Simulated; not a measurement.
The numbers below are computed, except where a source is named.
Neutral tennessine, 117 electrons, occupied as [Rn] 5f14 6d10 7s2 7p5 (a chosen configuration; the ground configuration is not known). Level of theory: non-relativistic Kohn-Sham, LDA (Slater exchange, Perdew-Wang correlation), spin-polarised, spherical densities, point nucleus; open shells are filled with parallel spins first (spin-orbit coupling, left out, can overturn this in heavy ions); relativity is left out, which matters for an element this heavy (a radial shooting solver on a logarithmic mesh with Libxc functionals).

Radial electron density D(r) = 4 pi r^2 rho(r):

| r (bohr) | D(r) (e/bohr) | spin D(r) |
|---|---|---|
| 0.0009489 | 10.55 | -0.00000294 |
| 0.001307 | 18.40 | -0.00000449 |
| 0.0018 | 31.10 | -0.00000539 |
| 0.002478 | 50.35 | -0.00000126 |
| 0.003386 | 76.09 | 0.0000216 |
| 0.004662 | 107.4 | 0.000106 |
| 0.006421 | 136.6 | 0.000363 |
| 0.008842 | 152.6 | 0.00103 |
| 0.01208 | 150.4 | 0.00243 |
| 0.01664 | 144.8 | 0.00480 |
| 0.02291 | 165.9 | 0.00700 |
| 0.03155 | 211.6 | 0.00584 |
| 0.0431 | 226.2 | 0.000530 |
| 0.05936 | 204.5 | 0.000713 |
| 0.08174 | 222.5 | 0.0116 |
| 0.1126 | 224.3 | 0.00578 |
| 0.1538 | 177.3 | 0.00280 |
| 0.2118 | 189.1 | 0.0225 |
| 0.2916 | 121.7 | -0.000126 |
| 0.4016 | 80.78 | 0.0398 |
| 0.5487 | 82.34 | 0.00491 |
| 0.7556 | 39.62 | 0.0630 |
| 1.041 | 26.50 | 0.0653 |
| 1.433 | 13.74 | 0.0140 |
| 1.958 | 5.755 | 0.334 |
| 2.696 | 3.405 | 0.464 |
| 3.713 | 1.380 | 0.223 |
| 5.113 | 0.2668 | 0.0423 |
| 6.985 | 0.02277 | 0.00299 |
| 9.619 | 0.0006063 | 0.0000482 |

D(r) has 5 maxima, at r = 0.00981, 0.0401, 0.0975, 0.210, 0.483 bohr, and minima at 0.0160, 0.0628, 0.161, 0.377 bohr, inside which lie 1.86, 11.33, 31.89, 61.95 electrons.

The run behind this took 0.37 s (wall time) on one thread (processor not recorded).
